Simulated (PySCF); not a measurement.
Cu(CO)(OMe), C2H3CuO2 (singlet state).
Bonds: Cu1–C2, Cu1–O4, C2–O3, O4–C5. Hydrogens: H6, H7, H8 on C5.

The closed-shell ground state was solved at several levels (PySCF, density fitting, gas phase, non-relativistic). Isolated species at its PBE0-D3(BJ)/def2-SVP geometry, gas phase.

```csv
level,basis functions,HOMO (eV),LUMO (eV),gap (eV),dipole (D)
B3LYP/pcSseg-1 (pcSseg-2 on Cu),156,-6.16,-2.34,3.82,2.66
PBE/pcJ-1 (pcSseg-1 on Cu),183,-5.13,-2.85,2.28,1.91
wB97X-D/def2-SVPD,144,-8.32,-0.59,7.73,3.49
PBE/pcSseg-1 (pcSseg-2 on Cu),156,-5.22,-2.90,2.32,1.84
```

(1) What might PBE0/pcSseg-1 (pcSseg-2 on Cu) (156 basis functions) give for the same quantities?

(2) Over all these levels, which gives the widest orbital gap and which the narrowest?

(3) In the pcSseg-1 (pcSseg-2 on Cu) basis, how does the gap go with the fixed share of exact exchange?

(4) How far do the dipole and the HOMO energy spread over the levels?

## Answers

(1) HOMO -6.35 eV, LUMO -2.11 eV, gap 4.24 eV, dipole 2.85 D.

(2) wB97X-D/def2-SVPD (range-separated hybrid) has the widest, 7.73 eV, and PBE/pcJ-1 (pcSseg-1 on Cu) (GGA) the narrowest, 2.28 eV. Functional and basis both differ between the two, so the spread mixes both effects.

(3) PBE (0 %) 2.32 eV; B3LYP (20 %) 3.82 eV; PBE0 (25 %) 4.24 eV. Each rise in the share widens the gap here.

(4) The dipole runs from 1.84 to 3.49 D (mean 2.55 D) and the HOMO from -8.32 to -5.13 eV.

Wall times with 8 atoms in the input: B3LYP/pcSseg-1 Cu:pcSseg-2 NMR shielding, 46 s; PBE0/pcSseg-1 Cu:pcSseg-2 NMR shielding, 67 s; TDDFT wB97X-D/def2-SVPD, 72 s; PBE/pcJ-1 Cu:pcSseg-1 indirect spin-spin coupling, 81 s; PBE/pcSseg-1 Cu:pcSseg-2 NMR shielding, 83 s. They ran on one thread of Intel Xeon at 2.5 GHz. This isn't a like-for-like benchmark. The hosts were shared, so the times are rough.
